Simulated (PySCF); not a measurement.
Predicted microwave data (B3LYP/def2-SVPD in PySCF (dipole) on a GFN2-xTB geometry, gas phase) for one isomer of CH11PSSi3:

* Rotational constants: A = 1736, B = 656.8, C = 504.1 MHz
* Dipole components: |μa| = 0.52 D, |μb| = 0.78 D, |μc| = 0.14 D
* Inertial defect: -57.97 u·Å²
* κ: -0.75

**Question.** Which candidate fits, each taken in the one conformer that was computed?
A. `[CH3:1][S:2][SiH2:3][PH:4][SiH2:5][SiH3:6]` with C1–S2–Si3–P4 43°, S2–Si3–P4–Si5 170°, Si3–P4–Si5–Si6 78°
B. `[CH3:1][S:2][Si@@H:3]([SiH3:4])[SiH2:5][PH2:6]` with C1–S2–Si3–Si4 57°, S2–Si3–Si5–P6 -174°, Si3–Si5–P6–H 176° and 83°

**Answer.** B. It is CS[Si@@H]([SiH3])[SiH2]P, an asymmetric top, point group C1. The candidates at the same level (rigid rotor, commonest isotopes):

```csv
SMILES,A (MHz),B (MHz),C (MHz),μa (D),μb (D),μc (D),Δ (u·Å²),point group,rotor
CS[SiH2]P[SiH2][SiH3],2540,492.1,476.9,1.11,0.27,0.72,-166.10,C1,near-prolate asymmetric top
CS[Si@@H]([SiH3])[SiH2]P,1736,656.8,504.1,0.52,0.78,0.14,-57.97,C1,asymmetric top
```

`CS[SiH2]P[SiH2][SiH3]` has A 46 % too high. No structure here is proved a minimum.

Of two timed runs behind this (TDDFT B3LYP/def2-SVPD; inputs of 17 atoms), the shorter took 78 s of wall time and the longer 95 s, on one thread of Arm Neoverse N1. The hosts were shared with other jobs, which can slow a run.
